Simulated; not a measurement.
Reactions of CH₉NO₂Si₂, SMILES `CN([SiH3])[SiH](O)O`.

Calculated with an electronic-structure code (gas phase, PBE0-D4/def2-TZVP geometries, no zero-point term in ΔE). CCSD(T)/CBS is the MP2 limit (def2-TZVPP, def2-QZVPP) plus CCSD(T) − MP2 in def2-TZVPP, frozen cores. This one scheme is used for every species. Each species was taken in one conformer, which may not be the lowest.

Task: Order these by ΔE at CCSD(T)/CBS, lowest first. (Estimate.)
A. `CN([SiH3])[SiH](O)O` + CH₃SH → `CS[SiH](O)O` + `CN[SiH3]`
B. `CN([SiH3])[SiH](O)O` + CH₃NH₂ → `NC[SiH3]` + `CN[SiH](O)O`
C. `CN([SiH3])[SiH](O)O` + `C=C(F)[SiH2]O` → `C=C(F)[SiH](O)O` + `CN([SiH3])[SiH2]O`
D. `CN([SiH3])[SiH](O)O` + `CO[SiH2]O[SiH3]` → `[SiH3]O[SiH2]O[SiH3]` + `CN(C)[SiH](O)O`

Result: D (-0.85 eV), C (+0.02 eV), A (+0.12 eV), B (+0.66 eV).

Largest T1 diagnostic: 0.012, for `C=C(F)[SiH](O)O`.

Wall times of runs on species here: PBE0-D4/def2-TZVP vibrational analysis (7 runs), 7.5 s to 4.2 min each. They ran on 2 to 4 threads of various Arm Neoverse and Intel Xeon processors (where recorded). Some shared hosts; development build.
